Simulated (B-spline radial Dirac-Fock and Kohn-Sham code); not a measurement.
**6s photoionisation of Es³⁺ near threshold**

System: the Es³⁺ ion, [Rn] 5f9 7p1 (not the ground configuration). The computed 6s threshold is 104.3 eV; without correlation, outer thresholds are uncertain by 1 to 2 eV. With an open shell the threshold is an average over the terms of the final ion.

Level of theory: the independent-particle Dirac-Slater model, thresholds from Dirac-Fock; a radial finite-basis atomic code. Interchannel coupling and autoionising resonances are not included, so magnitudes near threshold are approximate.

| kinetic energy (eV) | σ (Mb) | β |
| --- | --- | --- |
| 1.5 | 0.127 | -0.74 |
| 1.9 | 0.126 | -0.74 |
| 2.3 | 0.124 | -0.75 |
| 2.9 | 0.123 | -0.75 |
| 3.7 | 0.121 | -0.76 |
| 4.6 | 0.118 | -0.77 |
| 5.7 | 0.115 | -0.77 |
| 7.2 | 0.111 | -0.78 |
| 9.0 | 0.107 | -0.79 |
| 11.2 | 0.102 | -0.80 |
| 14.0 | 0.0967 | -0.81 |
| 17.5 | 0.0893 | -0.82 |
| 21.9 | 0.0823 | -0.82 |
| 27.4 | 0.0756 | -0.81 |
| 34.2 | 0.0686 | -0.78 |
| 42.8 | 0.0618 | -0.73 |
| 53.5 | 0.0552 | -0.64 |
| 66.9 | 0.0489 | -0.52 |
| 83.7 | 0.0428 | -0.37 |
| 104.7 | 0.0370 | -0.20 |
| 130.9 | 0.0316 | -0.03 |
| 163.6 | 0.0266 | 0.15 |
| 204.6 | 0.0224 | 0.34 |
| 255.8 | 0.0187 | 0.53 |
| 319.9 | 0.0154 | 0.71 |
| 400.0 | 0.0123 | 0.86 |

The cross section shows no minimum in this range. It is largest at the lowest energy, 0.127 Mb. β ranges from -0.82 (at 21.9 eV) to 0.86.
